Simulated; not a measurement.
Species: the thulium ion Tm53+. Configuration: [Ne] 3s2 3p4. Method: Dirac Kohn-Sham, PW91, spin-unpolarised, spherical densities, point nucleus; open shells fill j = l - 1/2 first; computed with a radial shooting solver on a logarithmic mesh with Libxc functionals.

Unscreened Slater integrals over Kohn-Sham orbitals (hartree). Large and small components are both included. Empty in this configuration: 3d3/2.

integral,value
"F0(3p3/2,3p3/2)",4.4436
"F2(3p3/2,3p3/2)",2.2140
"F0(3p3/2,3p1/2)",4.5641
"G2(3p3/2,3p1/2)",2.2229
"F0(3p3/2,3s1/2)",4.4241
"G1(3p3/2,3s1/2)",2.8541
"F0(3p3/2,2p3/2)",5.8747
"F2(3p3/2,2p3/2)",1.5443
"G0(3p3/2,2p3/2)",0.61817
"G2(3p3/2,2p3/2)",0.68105
"F0(3p3/2,3d3/2)",4.7179
"F2(3p3/2,3d3/2)",2.2231
"G1(3p3/2,3d3/2)",2.2393
"G3(3p3/2,3d3/2)",1.5257
"F0(3p1/2,3p1/2)",4.7001
"F0(3p1/2,3s1/2)",4.5414
"G1(3p1/2,3s1/2)",2.8297
"F0(3p1/2,2p3/2)",6.1549
"G2(3p1/2,2p3/2)",0.67398
"F0(3p1/2,3d3/2)",4.8734
"G1(3p1/2,3d3/2)",2.5151
"F0(3s1/2,3s1/2)",4.4154
"F0(3s1/2,2p3/2)",5.7684
"G1(3s1/2,2p3/2)",0.59414
"F0(3s1/2,3d3/2)",4.7003
"G2(3s1/2,3d3/2)",1.7716
"F0(2p3/2,2p3/2)",11.915
"F2(2p3/2,2p3/2)",5.6795
"F0(2p3/2,3d3/2)",6.5335
"F2(2p3/2,3d3/2)",2.1252
"G1(2p3/2,3d3/2)",1.9693
"G3(2p3/2,3d3/2)",1.1384
"F0(3d3/2,3d3/2)",5.1969
"F2(3d3/2,3d3/2)",2.6856

The run behind this needed 0.1 s (wall time) on one thread (processor not recorded).
